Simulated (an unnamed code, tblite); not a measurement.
Isomers of Sn₆S₁₂ (singlet), found by a short tight-binding search and relaxed with PBE-D4/def2-SVP in the unnamed code.

In the def2 sets Sn takes a core potential; there is no spin–orbit coupling. The xTB rows come from tblite. Correlated methods freeze 84 core orbitals; core or outer-core shells of Sn are correlated, in sets that lack core-valence functions. Single mean-field runs in def2-TZVP are fitted with def2-universal-jkfit.

Other spin states weren't relaxed.

A:

Cartesian coordinates in Å:
```
Sn 0.4459 2.8610 1.3623
Sn 2.1116 -2.6526 -2.9379
Sn 1.0755 -1.0371 4.1457
Sn -2.2756 0.1982 3.6059
Sn 0.2573 -1.9183 0.5602
Sn 0.4850 1.5652 -3.0869
S -2.2176 1.5195 -3.0943
S 1.6452 0.3034 1.6689
S -0.0422 1.1647 4.4059
S 1.9594 -0.3603 -1.5563
S -1.0527 -2.0074 2.8797
S -1.3456 0.1102 -0.2904
S 3.1112 0.2076 0.0925
S -1.9290 1.4751 1.2405
S -0.3731 -2.9511 -2.2599
S -2.6536 -0.1036 -1.9236
S 0.7916 3.0665 -1.0619
S 0.0068 -1.4411 -3.7503
```

B:

```
atom    x (Å)    y (Å)    z (Å)
 Sn1   0.9129  -1.0071   3.4100
 Sn2  -3.6885   2.0506  -2.1190
 Sn3  -1.2626  -0.4237  -3.3803
 Sn4   2.1178   0.8045  -0.6058
 Sn5   0.6984  -3.2032   0.1837
 Sn6  -1.1581   0.3540   0.4230
  S7  -0.1660   2.3533  -0.9862
  S8  -3.3080   3.0745   0.2052
  S9   3.3171  -2.0294   2.3000
 S10  -0.9731  -1.8296   1.7287
 S11   1.9193  -3.5415   2.8627
 S12   3.9301   1.5863  -1.6996
 S13   1.0761   1.1050   1.6697
 S14  -0.9363   2.2083  -2.9179
 S15  -2.9550   1.5856   1.6224
 S16  -2.9562  -0.3045  -1.3690
 S17   2.9750  -1.7824   0.2210
 S18   0.4570  -1.0007  -1.5487
```

C:

Cartesian coordinates in Å:
```
Sn -0.3900 0.9050 -0.1590
Sn 1.3361 2.2545 3.0675
Sn 0.2278 -3.2367 -1.8917
Sn 1.1381 -1.9745 2.3103
Sn 2.7616 0.4750 -0.2489
Sn -3.1249 -1.8410 1.7533
S -3.4473 -1.6820 -0.7562
S -0.5670 0.1384 2.9208
S 1.5350 1.3764 -2.8414
S -0.2129 0.6386 -3.5676
S -1.3738 -1.8410 -0.2417
S 1.8471 -2.0985 -0.2217
S 2.7581 0.0243 2.4886
S -2.2999 0.6829 1.8053
S -1.8166 1.2197 -2.2994
S 1.9591 3.2081 0.6681
S -0.1727 -1.5573 -3.7529
S -0.1578 3.3081 0.9665
```

D:

```xyz
18

Sn   -0.738   -3.613    0.745
Sn   -1.517   -1.654    3.680
Sn    1.209   -0.430   -3.361
Sn    1.436    3.254   -3.014
Sn   -0.155    0.599   -0.085
Sn    3.587    0.407   -0.570
S    -0.428    1.475   -2.480
S     1.868    3.914   -0.583
S    -1.665   -1.492   -0.696
S     3.206    1.291   -2.986
S     0.900   -2.229    2.458
S     0.428   -0.163    2.350
S     1.555   -1.266   -0.892
S     1.852    2.166    0.549
S    -2.143    1.864    0.944
S    -2.672   -3.384    2.313
S    -3.137    0.196    1.672
S    -3.587   -0.935   -0.043
```

Estimate which lies lowest at each level, and how far above it the others are (kcal/mol).


```json
{"level": "GFN1-xTB", "A": "52.0", "B": "2.1", "C": "32.0", "D": "0.0"}
{"level": "GFN2-xTB", "A": "17.9", "B": "43.0", "C": "32.0", "D": "0.0"}
{"level": "HF/def2-SVP", "A": "71.8", "B": "23.6", "C": "83.4", "D": "0.0"}
{"level": "PBE-D4/def2-SVP", "A": "53.4", "B": "21.2", "C": "56.4", "D": "0.0"}
{"level": "PBE-D4/def2-TZVP", "A": "52.4", "B": "23.6", "C": "53.5", "D": "0.0"}
{"level": "BLYP-D4/def2-TZVP", "A": "45.4", "B": "27.6", "C": "52.1", "D": "0.0"}
{"level": "r2SCAN-D4/def2-TZVP", "A": "60.9", "B": "22.9", "C": "62.0", "D": "0.0"}
{"level": "PBE0-D4/def2-SVP", "A": "62.7", "B": "21.2", "C": "65.6", "D": "0.0"}
{"level": "PBE0-D4/def2-TZVP", "A": "62.1", "B": "23.8", "C": "63.0", "D": "0.0"}
{"level": "RPA@PBE/def2-SVP", "A": "71.7", "B": "15.8", "C": "69.7", "D": "0.0"}
{"level": "MP2/def2-SVP", "A": "81.9", "B": "15.6", "C": "79.7", "D": "0.0"}
```
Point groups (tolerance 0.1 Å): A not assigned, B not assigned, C not assigned, D not assigned. Lower isomers may exist. From def2-SVP to def2-TZVP the PBE0 values move by up to 2.6 kcal/mol, so results in the small set are rough.

Run times (inputs of 18 atoms), wall time, on 2 threads of AMD EPYC 7R13, plus one NVIDIA H100 GPU: PBE-D4/def2-SVP single point in the unnamed code (4 runs), 3.3 to 4.1 s each on one NVIDIA H100 GPU, with 2 threads; MP2/def2-SVP single point in the unnamed code (4 runs), 4.6 to 6.5 s each on one NVIDIA H100 GPU, with 2 threads; PBE0-D4/def2-SVP single point in the unnamed code (4 runs), 4.9 to 5.5 s each on one NVIDIA H100 GPU, with 2 threads; PBE0-D4/def2-TZVP single point in the unnamed code (4 runs), 6 to 9 s each on one NVIDIA H100 GPU, with 2 threads; PBE-D4/def2-TZVP single point in the unnamed code (4 runs), 6 to 12 s each on one NVIDIA H100 GPU, with 2 threads. The hosts and some GPUs were shared, so the times are rough. The unnamed code was a development build.
